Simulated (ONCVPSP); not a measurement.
Plane-wave convergence, ONCV potential for promethium

| Item | Value |
| --- | --- |
| Element | Pm |
| Generator | ONCVPSP 4.0.1 |
| Type | optimised norm-conserving Vanderbilt (ONCV) |
| Functional | PBE |
| Relativity | fully relativistic |
| Frozen core | [Kr] 4d10 |
| Valence charge | 15 |
| Reference configuration | 4f5 5s2 5p6 6s2 |
| Partial waves | 5s+6s: rc 2.35 bohr, ncon 3, nbas 6, qcut 4 1/bohr, 3 projectors, debl 3.1 Ha; 5p: rc 2.75 bohr, ncon 3, nbas 6, qcut 5 1/bohr, 2 projectors, debl 3.9 Ha; d scattering state at 0.4 Ha: rc 2.50 bohr, ncon 3, nbas 6, qcut 3.2 1/bohr, 2 projectors, debl 1.4 Ha; 4f: rc 1.00 bohr, ncon 4, nbas 8, qcut 17.1 1/bohr, 3 projectors, debl 3.4 Ha |
| Local potential | polynomial inside 0.75 bohr (lpopt 5, dvloc0 1 Ha) |
| Core correction | none |

Open shells are filled in proportion to 2j + 1.

In the d channel the program set the typed energies aside and used 0.050, 1.450 Ha (j = l + 1/2; the other j can differ).

**Question.** For each optimised wave give the share of its norm inside rc, the residual kinetic energy above qcut (Ha) and the cutoffs (Ha) for errors of 10, 1, 0.1 and 0.01 mHa per electron.

**Answer.**

| wave | norm inside rc | residual KE | 10 mHa | 1 mHa | 0.1 mHa | 0.01 mHa |
| --- | --- | --- | --- | --- | --- | --- |
| 5s | 0.955 | 6.7e-05 | 2.4 | 5.3 | 7.6 | 21.0 |
| 6s | 0.060 | 8.4e-05 | 1.9 | 5.1 | 7.8 | 20.4 |
| s projector 3 | 0.149 | 1.1e-02 | 8.1 | 14.8 | 29.3 | 34.1 |
| 5p j=3/2 | 0.936 | 1.1e-07 | 4.5 | 6.0 | 7.3 | 8.4 |
| p projector 2 j=3/2 | 0.122 | 7.3e-06 | 5.4 | 6.3 | 7.3 | 10.9 |
| 5p j=1/2 | 0.956 | 3.7e-08 | 5.1 | 6.8 | 8.3 | 9.6 |
| p projector 2 j=1/2 | 0.125 | 3.7e-06 | 5.9 | 7.3 | 9.5 | 11.6 |
| d projector 1 j=5/2 | 0.067 | 7.3e-04 | 3.0 | 4.9 | 11.9 | 22.7 |
| d projector 2 j=5/2 | 0.142 | 1.9e-02 | 5.7 | 8.0 | 17.1 | 25.4 |
| d projector 1 j=3/2 | 0.386 | 3.8e-03 | 4.3 | 8.7 | 20.6 | 37.4 |
| d projector 2 j=3/2 | 0.143 | 2.3e-02 | 5.8 | 9.1 | 18.7 | 24.9 |
| 4f j=7/2 | 0.578 | 9.9e-05 | 104.4 | 121.0 | 145.2 | not reached |
| f projector 2 j=7/2 | 0.059 | 1.0e-05 | 99.9 | 119.5 | 134.1 | 148.1 |
| f projector 3 j=7/2 | 0.048 | 4.6e-05 | 106.9 | 127.2 | 141.9 | 181.4 |
| 4f j=5/2 | 0.589 | 6.3e-05 | 105.1 | 121.6 | 137.8 | not reached |
| f projector 2 j=5/2 | 0.059 | 1.1e-05 | 100.3 | 120.0 | 134.5 | 149.0 |
| f projector 3 j=5/2 | 0.048 | 4.8e-05 | 107.3 | 127.5 | 142.1 | 182.5 |

The occupied waves need 122 Ha and 145 Ha for 1 and 0.1 mHa. Note: ghosts flagged at negative energy: s at -311.4 eV, p3/2 at -124.7 eV, d5/2 at -260.2 eV, p1/2 at -101.4 eV, d3/2 at -159.8 eV; GHOST(+) flagged for s at 196.3 eV. A true bound ghost makes a file unfit for plane-wave use. Tests left out (the all-electron energies of this program are off by 10 to 40 meV for near-neutral 4f atoms).

The ONCVPSP run behind this took 19 s of wall time on one thread (processor not recorded).
